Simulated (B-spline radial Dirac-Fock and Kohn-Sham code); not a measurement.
**Compton profile of Pu⁷⁹⁺**

System: plutonium as Pu⁷⁹⁺, [Ne] 3s2 3p3.

The run's input, task.json:

```json
{"items": [{
  "Z": 94,
  "q": 79,
  "cfg": [[1, 0, 2], [2, 0, 2], [2, 1, 6], [3, 0, 2], [3, 1, 3]],
  "A": 244,
  "rrms": 5.8948,
  "do": ["scatter"],
  "s": [0.0, 0.05, 0.07, 0.08, 0.1, 0.13, 0.16, 0.2, 0.25, 0.31, 0.39, 0.48, 0.6, 0.75, 0.93, 1.16, 1.44, 1.8, 2.24, 2.79, 3.47, 4.32, 5.38],
  "pz": [0, 0.1, 0.14, 0.18, 0.25, 0.33, 0.45, 0.61, 0.82, 1.1, 1.5, 2.0, 2.7, 3.7, 5.0, 6.8, 9.2, 12.0, 17.0, 23.0, 31.0],
  "hv_scatter": [1000, 5000, 8047.8, 17479.3, 30000, 50000, 500000, 1000000]
}]}
```

Launch: `python xray_run.py task.json out`

Level of theory: the impulse approximation on Dirac-Fock densities; a radial finite-basis atomic code. pz is in atomic units of momentum; subshell profiles are per electron, for a selection of subshells; open shells are spread over both j values by their weights.

```
 pz  J total  J 2s1/2  J 3s1/2  J 3p3/2
  5   0.3115   0.0237   0.0368   0.0320
6.8   0.2860   0.0224   0.0281   0.0301
9.2   0.2480   0.0202   0.0175   0.0258
 12   0.2049   0.0173  0.00935   0.0189
 17   0.1467   0.0120  0.00477  0.00792
 23   0.1059  0.00669  0.00449  0.00251
 31  0.07163  0.00263  0.00268  0.00180
```

Problem. What is the peak value J(0), and which subshell contributes most to it?

Solution. J(0) = 0.3460. The 3s1/2 subshell gives the largest part, 30 %.

Mean momentum ⟨p⟩ by subshell (a.u.): 1s1/2 116, 2s1/2 41.8, 2p1/2 53.9, 2p3/2 43.0, 3s1/2 22.5, 3p1/2 26.5, 3p3/2 23.4.

Values without a named source are computed, but for edge energies of neutral atoms, which are taken from tables.
